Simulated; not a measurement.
This triplet is an excited state, 1.88 eV above the relaxed singlet at the level composite: frozen-core CCSD(T) with HF/cc-pVQZ and the correlation energy extrapolated as X^-3 from cc-pVTZ and cc-pVQZ, plus CCSDT(Q) minus CCSD(T) in cc-pVDZ.

Method: B3LYP-D3(BJ)/def2-TZVP. No frequencies were computed at this level.

Input:
```yaml
crystal:
  periodic: [false, false, false]
  atoms:
    - { symbol: C, position_ang: [-0.170352, 0.021687, 0.304625] }
    - { symbol: S, position_ang: [1.495167, -0.134018, 0.393126] }
    - { symbol: H, position_ang: [-0.562113, 0.957703, -0.053633] }
    - { symbol: H, position_ang: [-0.739639, -0.863986, 0.082256] }
basis:
  gaussian: { orbitals: def2-tzvp }
hamiltonian:
  xc: b3lyp
  dispersion: d3bj
relax:
  max_steps: 150
magnetization:
  spin_polarized: true
  initial_magnetization: 2
```

Output:

```
Functional definition: B3LYP
539 factors; their error is unknown
mean field evaluation 1: about -11896.1955 eV, gradient 3.9e1 eV
mean field evaluation 2: about -11877.6823 eV, gradient 6.4e1 eV
mean field evaluation 4: about -11903.5046 eV, gradient 3.4e0 eV
mean field evaluation 8: about -11903.5865 eV, gradient 1.7e-1 eV
mean field evaluation 16: about -11903.5866 eV, gradient 8.5e-6 eV
mean field -11903.58660398 eV, -437.4487391556 hartree, gradient 8.5e-6 eV, S^2 2.007362; 1 other end points of the search recorded, 0 dependent functions left out
reference -11903.58678780 eV, -437.4487459107 hartree; 13, 11 occupied and 67, 69 virtual orbitals, 539 factors
relax step   1: F+E_penalty+E_count = -11903.67931988 eV  Δ(F+E_penalty+E_count) = +0.000e0 eV  max|allowed force component| = 3.416e-1 eV/Å  Δτ_max = 0.0000 Å  (38 SCF iters, accepted)
these checks for a lower state are left out or cut short: starts, cluster_reference, orbital_swaps, neighbouring_geometries, increment
539 factors; their error is unknown
mean field -11903.59955279 eV, -437.4492150155 hartree, gradient 1.7e-5 eV, S^2 2.007415; 0 other end points of the search recorded, 0 dependent functions left out
reference -11903.59973506 eV, -437.4492217138 hartree; 13, 11 occupied and 67, 69 virtual orbitals, 539 factors
relax step   2: F+E_penalty+E_count = -11903.69206849 eV  Δ(F+E_penalty+E_count) = -1.275e-2 eV  max|allowed force component| = 1.032e-1 eV/Å  Δτ_max = 0.0428 Å  (33 SCF iters, accepted)
these checks for a lower state are left out or cut short: starts, cluster_reference, orbital_swaps, neighbouring_geometries, increment
539 factors; their error is unknown
mean field evaluation 32: about -11903.6015 eV, gradient 1.6e-1 eV
mean field -11903.60158167 eV, -437.4492895756 hartree, gradient 1.5e-5 eV, S^2 2.007456; 0 other end points of the search recorded, 0 dependent functions left out
reference -11903.60176235 eV, -437.4492962155 hartree; 13, 11 occupied and 67, 69 virtual orbitals, 539 factors
relax step   3: F+E_penalty+E_count = -11903.69400025 eV  Δ(F+E_penalty+E_count) = -1.932e-3 eV  max|allowed force component| = 7.408e-2 eV/Å  Δτ_max = 0.0355 Å  (33 SCF iters, accepted)
these checks for a lower state are left out or cut short: starts, cluster_reference, orbital_swaps, neighbouring_geometries, increment
539 factors; their error is unknown
mean field -11903.60189898 eV, -437.4493012364 hartree, gradient 1.5e-5 eV, S^2 2.007451; 0 other end points of the search recorded, 0 dependent functions left out
reference -11903.60207840 eV, -437.4493078299 hartree; 13, 11 occupied and 67, 69 virtual orbitals, 539 factors
relax step   4: F+E_penalty+E_count = -11903.69432989 eV  Δ(F+E_penalty+E_count) = -3.296e-4 eV  max|allowed force component| = 6.875e-2 eV/Å  Δτ_max = 0.0393 Å  (34 SCF iters, accepted)
these checks for a lower state are left out or cut short: starts, cluster_reference, orbital_swaps, neighbouring_geometries, increment
539 factors; their error is unknown
mean field -11903.60208947 eV, -437.4493082367 hartree, gradient 1.3e-5 eV, S^2 2.007465; 0 other end points of the search recorded, 0 dependent functions left out
reference -11903.60226906 eV, -437.4493148366 hartree; 13, 11 occupied and 67, 69 virtual orbitals, 539 factors
relax step   5: F+E_penalty+E_count = -11903.69449973 eV  Δ(F+E_penalty+E_count) = -1.698e-4 eV  max|allowed force component| = 3.538e-3 eV/Å  Δτ_max = 0.0051 Å  (36 SCF iters, accepted)
539 factors; their error is unknown
mean field evaluation 64: about -11903.6021 eV, gradient 2.6e-2 eV
mean field -11903.60208947 eV, -437.4493082367 hartree, gradient 1.8e-5 eV, S^2 2.007465; 2 other end points of the search recorded, 0 dependent functions left out
reference -11903.60226906 eV, -437.4493148366 hartree; 13, 11 occupied and 67, 69 virtual orbitals, 539 factors
Total energy: -11903.69467932 eV, -437.4527108509 hartree
Atom 0 at    -0.147720     0.011291     0.194829 Å, force    -0.003538     0.000333    -0.000153 eV/Å
Atom 1 at     1.512872    -0.133435     0.424073 Å, force     0.000079    -0.000021    -0.000179 eV/Å
Atom 2 at    -0.580512     0.980768    -0.015563 Å, force     0.001811     0.000674     0.000104 eV/Å
Atom 3 at    -0.761577    -0.877238     0.123035 Å, force     0.001649    -0.000987     0.000228 eV/Å
Dipole moment:    -0.108781     0.007353    -0.043537 e Å
```

Cost: about 6 core-seconds (a rough figure).
